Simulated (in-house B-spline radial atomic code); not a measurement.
A radial electron density 4πr²n(r) was computed for an atom or ion in its tabulated ground configuration with an all-electron radial atomic-structure program (B-spline basis); method: Dirac-Kohn-Sham CAM-B3LYP, spherical fractional occupations, exact exchange averaged over the configuration. Columns: r (bohr), 4πr²n(r) (electrons per bohr), bar.

```
0.000185    7.147 #
0.000231    9.814 ##
0.000288    13.25 ###
 0.00036    17.72 ####
0.000449    23.38 #####
 0.00056    30.52 ######
0.000698    39.42 ########
0.000871    50.43 ##########
 0.00109    63.94 #############
 0.00136    79.73 ################
 0.00169    97.48 ####################
 0.00211    117.4 ########################
 0.00263    138.1 ############################
 0.00329    158.2 ################################
  0.0041    174.9 ###################################
 0.00512    185.9 #####################################
 0.00638      189 ######################################
 0.00796    183.7 #####################################
 0.00994    172.5 ###################################
  0.0124    162.1 #################################
  0.0155    160.7 ################################
  0.0193    173.7 ###################################
  0.0241    197.1 ########################################
    0.03    215.3 ###########################################
  0.0375    212.5 ###########################################
  0.0468    191.3 ######################################
  0.0583    178.9 ####################################
  0.0728    196.2 #######################################
  0.0908    218.6 ############################################
   0.113    202.3 #########################################
   0.141      160 ################################
   0.176    151.7 ###############################
    0.22    169.1 ##################################
   0.274      145 #############################
   0.342    90.19 ##################
   0.427    66.31 #############
   0.533     66.9 #############
   0.665    56.49 ###########
    0.83    38.28 ########
    1.04    24.11 #####
    1.29    14.54 ###
    1.61    7.272 #
    2.01    2.867 #
    2.51   0.8528 
    3.13   0.1763 
     3.9  0.02137 
    4.87 0.001169 
    6.08 2.459e-05
```

Task: Which atom or ion is it?
A. Mt5+
B. Hs5+
C. Hs6+
D. Sg5+

Result: B. The area under the curve, ∫4πr²n dr = ∫r·4πr²n d(ln r) on this logarithmic grid, is 103 electrons, which only this option has. The configuration is [Rn] 5f14 6d3.

The calculation behind this took 8.2 s of wall time on one thread (processor not recorded).
